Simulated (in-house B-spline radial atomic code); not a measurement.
Inner levels of californium as electrons are removed. A shift is the extra binding of the orbital against the neutral atom ([Rn] 5f10 7s2). Computed with an all-electron radial atomic-structure program (B-spline basis): non-relativistic Hartree-Fock, average of the configuration, point nuclei.

This level leaves out relativity, spin-orbit splitting included, which matters for heavy ions.

```json
{"ion": "Cf33+", "configuration": "[Kr] 4d10 4f14 5s2 5p3", "shift of 2s (eV)": "1007.89", "shift of 3s (eV)": "985.5", "shift of 2p (eV)": "1009.74", "radius of 2s (bohr)": "0.064352", "radius of 3s (bohr)": "0.15904", "radius of 2p (bohr)": "0.054272", "Σ<r²> (bohr²)": "6.2617", "change of density at nucleus (bohr⁻³)": "362.05"}
{"ion": "Cf34+", "configuration": "[Kr] 4d10 4f14 5s2 5p2", "shift of 2s (eV)": "1057.06", "shift of 3s (eV)": "1032.4", "shift of 2p (eV)": "1059.23", "radius of 2s (bohr)": "0.064349", "radius of 3s (bohr)": "0.15902", "radius of 2p (bohr)": "0.05427", "Σ<r²> (bohr²)": "5.7897", "change of density at nucleus (bohr⁻³)": "404.1"}
{"ion": "Cf35+", "configuration": "[Kr] 4d10 4f14 5s2 5p1", "shift of 2s (eV)": "?", "shift of 3s (eV)": "?", "shift of 2p (eV)": "?", "radius of 2s (bohr)": "?", "radius of 3s (bohr)": "?", "radius of 2p (bohr)": "?", "Σ<r²> (bohr²)": "?", "change of density at nucleus (bohr⁻³)": "?"}
{"ion": "Cf36+", "configuration": "[Kr] 4d10 4f14 5s2", "shift of 2s (eV)": "1157.16", "shift of 3s (eV)": "1127.71", "shift of 2p (eV)": "1159.98", "radius of 2s (bohr)": "0.064343", "radius of 3s (bohr)": "0.15897", "radius of 2p (bohr)": "0.054266", "Σ<r²> (bohr²)": "4.8758", "change of density at nucleus (bohr⁻³)": "490.59"}
{"ion": "Cf37+", "configuration": "[Kr] 4d10 4f14 5s1", "shift of 2s (eV)": "1207.68", "shift of 3s (eV)": "1175.86", "shift of 2p (eV)": "1211.17", "radius of 2s (bohr)": "0.064343", "radius of 3s (bohr)": "0.15896", "radius of 2p (bohr)": "0.054264", "Σ<r²> (bohr²)": "4.4446", "change of density at nucleus (bohr⁻³)": "-244.43"}
{"ion": "Cf38+", "configuration": "[Kr] 4d10 4f14", "shift of 2s (eV)": "?", "shift of 3s (eV)": "?", "shift of 2p (eV)": "?", "radius of 2s (bohr)": "?", "radius of 3s (bohr)": "?", "radius of 2p (bohr)": "?", "Σ<r²> (bohr²)": "?", "change of density at nucleus (bohr⁻³)": "?"}
{"ion": "Cf39+", "configuration": "[Kr] 4d10 4f13", "shift of 2s (eV)": "1343.16", "shift of 3s (eV)": "1307.5", "shift of 2p (eV)": "1347.02", "radius of 2s (bohr)": "0.064344", "radius of 3s (bohr)": "0.15888", "radius of 2p (bohr)": "0.054263", "Σ<r²> (bohr²)": "3.8707", "change of density at nucleus (bohr⁻³)": "-942.76"}
{"ion": "Cf40+", "configuration": "[Kr] 4d10 4f12", "shift of 2s (eV)": "1429.04", "shift of 3s (eV)": "1391.81", "shift of 2p (eV)": "1432.57", "radius of 2s (bohr)": "0.064345", "radius of 3s (bohr)": "0.1588", "radius of 2p (bohr)": "0.054265", "Σ<r²> (bohr²)": "3.7243", "change of density at nucleus (bohr⁻³)": "-882.64"}
{"ion": "Cf41+", "configuration": "[Kr] 4d10 4f11", "shift of 2s (eV)": "1516.38", "shift of 3s (eV)": "1477.39", "shift of 2p (eV)": "1519.59", "radius of 2s (bohr)": "0.064347", "radius of 3s (bohr)": "0.15871", "radius of 2p (bohr)": "0.054267", "Σ<r²> (bohr²)": "3.5827", "change of density at nucleus (bohr⁻³)": "-820.66"}
{"ion": "Cf42+", "configuration": "[Kr] 4d10 4f10", "shift of 2s (eV)": "1605.18", "shift of 3s (eV)": "1564.24", "shift of 2p (eV)": "1608.06", "radius of 2s (bohr)": "0.064349", "radius of 3s (bohr)": "0.15862", "radius of 2p (bohr)": "0.054269", "Σ<r²> (bohr²)": "3.4456", "change of density at nucleus (bohr⁻³)": "-756.86"}
{"ion": "Cf43+", "configuration": "[Kr] 4d10 4f9", "shift of 2s (eV)": "1695.44", "shift of 3s (eV)": "1652.34", "shift of 2p (eV)": "1697.97", "radius of 2s (bohr)": "0.06435", "radius of 3s (bohr)": "0.15853", "radius of 2p (bohr)": "0.05427", "Σ<r²> (bohr²)": "3.3128", "change of density at nucleus (bohr⁻³)": "-691.22"}
{"ion": "Cf44+", "configuration": "[Kr] 4d10 4f8", "shift of 2s (eV)": "1787.15", "shift of 3s (eV)": "1741.69", "shift of 2p (eV)": "1789.34", "radius of 2s (bohr)": "0.064352", "radius of 3s (bohr)": "0.15843", "radius of 2p (bohr)": "0.054272", "Σ<r²> (bohr²)": "3.1841", "change of density at nucleus (bohr⁻³)": "-623.71"}
{"ion": "Cf45+", "configuration": "[Kr] 4d10 4f7", "shift of 2s (eV)": "1880.3", "shift of 3s (eV)": "1832.26", "shift of 2p (eV)": "1882.14", "radius of 2s (bohr)": "0.064353", "radius of 3s (bohr)": "0.15833", "radius of 2p (bohr)": "0.054274", "Σ<r²> (bohr²)": "3.0594", "change of density at nucleus (bohr⁻³)": "-554.39"}
{"ion": "Cf46+", "configuration": "[Kr] 4d10 4f6", "shift of 2s (eV)": "?", "shift of 3s (eV)": "?", "shift of 2p (eV)": "?", "radius of 2s (bohr)": "?", "radius of 3s (bohr)": "?", "radius of 2p (bohr)": "?", "Σ<r²> (bohr²)": "?", "change of density at nucleus (bohr⁻³)": "?"}
{"ion": "Cf47+", "configuration": "[Kr] 4d10 4f5", "shift of 2s (eV)": "2070.93", "shift of 3s (eV)": "2017.07", "shift of 2p (eV)": "2072.06", "radius of 2s (bohr)": "0.064356", "radius of 3s (bohr)": "0.15811", "radius of 2p (bohr)": "0.054278", "Σ<r²> (bohr²)": "2.8209", "change of density at nucleus (bohr⁻³)": "-410.2"}
```

Task: Fill in the row of Cf35+.

Result: shift of 2s (eV): 1106.82; shift of 3s (eV): 1079.8; shift of 2p (eV): 1109.31; radius of 2s (bohr): 0.064346; radius of 3s (bohr): 0.15899; radius of 2p (bohr): 0.054268; Σ<r²> (bohr²): 5.3279; change of density at nucleus (bohr⁻³): 446.94.

Task: Fill in the row of Cf38+.

Result: shift of 2s (eV): 1258.75; shift of 3s (eV): 1224.48; shift of 2p (eV): 1262.92; radius of 2s (bohr): 0.064342; radius of 3s (bohr): 0.15896; radius of 2p (bohr): 0.054262; Σ<r²> (bohr²): 4.022; change of density at nucleus (bohr⁻³): -1001.02.

Task: Fill in the row of Cf46+.

Result: shift of 2s (eV): 1974.9; shift of 3s (eV): 1924.06; shift of 2p (eV): 1976.39; radius of 2s (bohr): 0.064355; radius of 3s (bohr): 0.15822; radius of 2p (bohr): 0.054276; Σ<r²> (bohr²): 2.9383; change of density at nucleus (bohr⁻³): -483.22.

Cost: 16 timed runs behind this needed 0.05 to 0.13 s of wall time each (median 0.09 s), on one thread (processor not recorded).
